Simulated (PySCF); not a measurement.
The geometry has C5v symmetry (within 0.05 Å) and had no frequency check at the DFT level, so a distortion to lower symmetry isn't ruled out.

Cartesian coordinates (Å):
```xyz
24

C     -0.7402     1.1912     0.6705
B      0.5308     1.5629    -0.4136
B     -0.5469    -1.5517     0.4277
B      1.0242    -0.9043     1.0117
B     -1.0307     0.9192    -0.9942
B      0.8545     0.8583     1.1953
B     -0.5071    -0.2208     1.6092
B      0.8002    -1.2877    -0.7248
B     -0.8724    -0.8430    -1.1910
B      0.4974     0.2427    -1.6074
B      1.6696     0.2048    -0.2460
B     -1.6722    -0.1831     0.2561
H     -1.2584     2.0251     1.1399
Br     1.0258     3.4018    -0.7887
Br    -1.1866    -3.3197     0.9294
Br     2.1916    -1.9276     2.1850
Br    -2.2383     2.0564    -2.0021
Br     1.7022     1.9292     2.5744
Br    -1.1440    -0.3261     3.4397
Br     1.7274    -2.7798    -1.5646
Br    -1.8864    -1.7959    -2.5512
Br     1.0592     0.5384    -3.4468
Br     3.5796     0.4570    -0.5196
Br    -3.5793    -0.2474     0.6113
```
Charge -1, spin multiplicity 1.

Problem. Predict the total energy, HOMO–LUMO gap, LUMO and HOMO from PBE-D3(BJ)/def2-SVPD // B3LYP-D3(BJ)/def2-SVP (PySCF).

Solution. 
```json
{
  "total_energy": "-778800.10 eV",
  "HOMO–LUMO gap": "3.72 eV",
  "LUMO": "-0.15 eV",
  "HOMO": "-3.87 eV"
}
```
